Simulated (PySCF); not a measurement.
C9H11P.
Atom-mapped SMILES: `[CH3:1][c:2]1[cH:3][cH:4][cH:5][c:6]([CH:7]2[CH2:8][CH2:9]2)[p:10]1`

Probes without a nucleus sit at each ring's centroid and 1 Å off its mean plane on both sides; NICS is minus the shielding there, NICSzz its component along the normal. Level: GIAO PBE0/pcSseg-1 (PySCF, non-relativistic, gas phase) on the GFN2-xTB geometry, one conformer.

Ring bond lengths (Å), with Mayer bond orders in brackets: C2–C3 1.383 (1.39), C3–C4 1.384 (1.46), C4–C5 1.385 (1.45), C5–C6 1.384 (1.42), C6–P10 1.752 (1.25), P10–C2 1.742 (1.31); C7–C8 1.506 (0.93), C8–C9 1.489 (0.97), C9–C7 1.506 (0.93).

Q: Give the NICS values of each ring in ppm.

A: 
```
              ring                                               type  NICS(0)  NICS(1), two faces  NICS(1)zz, two faces  rms pucker (Å)  centre to ring atoms, mean (Å)
C2–C3–C4–C5–C6–P10  6-membered ring with P; formal bonds all aromatic     -7.1       -10.0 / -10.0         -24.0 / -24.0            0.00                            1.50
          C7–C8–C9     3-membered carbocycle; formal bonds all single    -42.0         -7.8 / -6.9         -23.9 / -25.2            0.00                            0.87
```

Q: What do they say, and how far can they be read as aromaticity?

A: 
- C2–C3–C4–C5–C6–P10: mean NICS(1)zz -24.0 ppm, shielded.
- C7–C8–C9: mean NICS(1)zz -24.6 ppm, shielded. C7, C8, C9 have four or more neighbours, so the value isn't read as a sign of a π ring current. NICS(0) lies 35 ppm below the mean NICS(1).

Q: What does the geometric index give? HOMA = 1 − mean of α(R − Ropt)² over the ring bonds, with Krygowski's 1993 parameters (CC: Ropt 1.388 Å, α 257.7 Å⁻²; CP: Ropt 1.698 Å, α 118.91 Å⁻²).

A: 
- C2–C3–C4–C5–C6–P10: HOMA 0.90; the largest term is that of C6–P10, α(R − Ropt)² = 0.34.

Q: What field does 7.05 T along the ring normal induce along that normal at the second NICS(1) probe listed for ring C7–C8–C9, 1 Å off the ring?

A: NICSzz × B0 = -25.2 ppm × 7.05 T = -178 μT, against the applied field.

Q: List the ring angles and the Hirshfeld charges of the ring atoms.

A: 
- C2–C3–C4–C5–C6–P10: C2 124.2° (-0.042 e), C3 123.8° (-0.056 e), C4 122.9° (-0.043 e), C5 124.4° (-0.055 e), C6 123.3° (-0.042 e), P10 101.3° (+0.082 e); sum 720.0° against 720° for a flat convex ring.
- C7–C8–C9: C7 59.3° (-0.046 e), C8 60.4° (-0.089 e), C9 60.4° (-0.089 e); sum 180.0° against 180° for a flat convex ring.

Q: How shielded are the nuclei of the rings and their hydrogens (means over atoms taken as equivalent)?

A: 
```json
{"atoms": "C2", "environment": "substituted aromatic carbon", "σ isotropic (ppm)": "6.6"}
{"atoms": "C3", "environment": "aromatic CH carbon", "σ isotropic (ppm)": "50.2"}
{"atoms": "C4", "environment": "aromatic CH carbon", "σ isotropic (ppm)": "52.7"}
{"atoms": "C5", "environment": "aromatic CH carbon", "σ isotropic (ppm)": "52.1"}
{"atoms": "C6", "environment": "substituted aromatic carbon", "σ isotropic (ppm)": "-5.3"}
{"atoms": "C7", "environment": "benzylic-type carbon", "σ isotropic (ppm)": "161.5"}
{"atoms": "C8 (×2)", "environment": "three-membered-ring carbon", "σ isotropic (ppm)": "164.0"}
{"atoms": "P10", "environment": "phosphorus bonded to 2 C", "σ isotropic (ppm)": "116.1"}
{"atoms": "H on C3", "environment": "aromatic hydrogen", "σ isotropic (ppm)": "23.89"}
{"atoms": "H on C4", "environment": "aromatic hydrogen", "σ isotropic (ppm)": "24.10"}
{"atoms": "H on C5", "environment": "aromatic hydrogen", "σ isotropic (ppm)": "23.91"}
{"atoms": "H on C7", "environment": "methine hydrogen", "σ isotropic (ppm)": "29.78"}
{"atoms": "H on C8 (×2)", "environment": "methylene hydrogen", "σ isotropic (ppm)": "30.34"}
{"atoms": "H on C8 (×2)", "environment": "methylene hydrogen", "σ isotropic (ppm)": "30.71"}
```

The list is cut; further classes of hydrogen are left out.

Conformer computed: `[CH3:1][c:2]1[cH:3][cH:4][cH:5][c:6]([CH:7]2[CH2:8][CH2:9]2)[p:10]1`: C5–C6–C7–C8 -145°.

The PBE0/pcSseg-1 NMR shielding run behind this (21 atoms in its input) took 2 min of wall time on one thread (processor not recorded).
